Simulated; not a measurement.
Reaction (formal hydrolysis of the Al–F bond): `[CH3][Al]([CH3])[F]` + H₂O → `[CH3][Al]([CH3])[OH]` + H–F

Isolated molecules relaxed with PBE0-D4/def2-TZVP; ΔE leaves out vibrations. CCSD(T)/CBS adds triple-zeta CCSD(T) − MP2 to the extrapolated MP2 energy (def2 sets, frozen cores). This one scheme is used for every species. Functionals use def2-TZVPP. B3LYP here is the variant with VWN-RPA as its local correlation; programs differ in this. Each species was taken in one conformer, which may not be the lowest.

Is it downhill or uphill in electronic energy at CCSD(T)/CBS, and by how much? (Best estimate.)

The program gave: Uphill: ΔE = +53.6 kJ/mol.

What do these levels give: r2SCAN-D4, B3LYP-D4, B2PLYP, PBE0, MP2/def2-SVP, HF/def2-TZVPP? (Estimate.)

Computed: r2SCAN-D4 54.5, B3LYP-D4 54.5, B2PLYP 54.9, PBE0 54.0, MP2/def2-SVP 56.7, HF/def2-TZVPP 59.5 kJ/mol.

What do rigid-rotor, harmonic-oscillator terms from PBE0-D4/def2-TZVP frequencies (298.15 K, 1 bar) make of the CCSD(T)/CBS value? (Estimate.)

The calculation gave: ΔZPE = -1.9 kJ/mol, ΔH = +51.6 kJ/mol, ΔS = -13 J/(mol·K), ΔG = +55.5 kJ/mol. Modes under 50 cm⁻¹ make the entropy rough.

Largest T1 diagnostic among the species: 0.011.

Leaving LDA and LC-ωPBE aside and taking each functional with its dispersion term where it has one, the values, not all of them listed here, spread over 5.9 kJ/mol, from revPBE-D4 to B97M-V. LDA lies −4.8 kJ/mol from PBE without D4. In def2-TZVPP, CCSD(T) changes the Hartree–Fock value by −8.0 kJ/mol (the triples alone add −1.3 kJ/mol) and MP2 changes it by −9.3 kJ/mol. At CCSD(T), def2-SVP lies +4.1 kJ/mol from the extrapolated value and def2-TZVPP −2.1 kJ/mol.

Wall-clock times of runs on species here (2 to 11 atoms): revPBE-D4/def2-TZVPP single point (4 runs), 0.15 to 4.5 s each; PBE0-D4/def2-TZVPP single point (4 runs), 0.15 to 6.5 s each; B3LYP-D4/def2-TZVPP single point (4 runs), 0.25 to 10 s each; r2SCAN-D4/def2-TZVPP single point (4 runs), 0.45 to 11 s each; PBE0-D4/def2-TZVP relaxation (4 runs), 0.76 s to 1.9 min each; PBE0-D4/def2-TZVP vibrational analysis (4 runs), 0.8 s to 4.7 min each. They ran on 2 threads (processor not recorded). The program was a development build.
